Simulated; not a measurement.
Reactions of `CC(C)(C)Br`.

Computed with an electronic-structure code on PBE0-D4/def2-TZVP structures; ΔE is electronic, products minus reactants. CCSD(T)/CBS is the MP2 limit (def2-TZVPP, def2-QZVPP) plus CCSD(T) − MP2 in def2-TZVPP, frozen cores. This one scheme is used for every species, atoms too. No spin–orbit coupling; open shells (•) take unrestricted orbitals. Spin–orbit coupling would lower the free atoms: a little for C; clearly for Br. For Br, Ge outer-core shells are correlated without core-valence functions, so the limit isn't a true one: a few kJ/mol of doubt a bond, and 10 to 20 or more in all where bonds break to atoms. Scalar relativity is left out up to krypton. One conformer a species, not always the lowest.

Order these by ΔE at CCSD(T)/CBS, lowest first. (Best estimate.)
A. `CC(C)(C)Br` → `CCC(C)Br`
B. `CC(C)(C)Br` → HBr + `C=C(C)C`
C. `CC(C)(C)Br` → `CC(C)Br` + `[CH2]` (triplet)
D. `CC(C)(C)Br` + `[CH3][GeH]([NH2])[F]` → `[CH3][GeH]([F])[NH]C(C)(C)C` + HBr
E. `CC(C)(C)Br` → Br• + 4 C• + 9 H•
F. `CC(C)(C)Br` + H₂ → `CC(C)Br` + CH₄
G. `CC(C)(C)Br` + `CCBr` → `CC(Br)C(C)(C)Br` + CH₄

F (-54.0 kJ/mol), G (-14.4 kJ/mol), A (+11.4 kJ/mol), D (+24.5 kJ/mol), B (+100.1 kJ/mol), C (+449.1 kJ/mol), E (+5343.0 kJ/mol).

Largest T1 diagnostic: 0.011, for `[CH2]` (triplet).

Wall-clock times of runs on species here: PBE0-D4/def2-TZVP vibrational analysis (10 runs), 0.15 s to 3.6 min each. They ran on 2 to 4 threads of AMD EPYC 7R13 or Arm Neoverse V1 (where recorded), plus one NVIDIA H100 GPU for 2 of the runs. Some shared hosts and GPUs; development build.
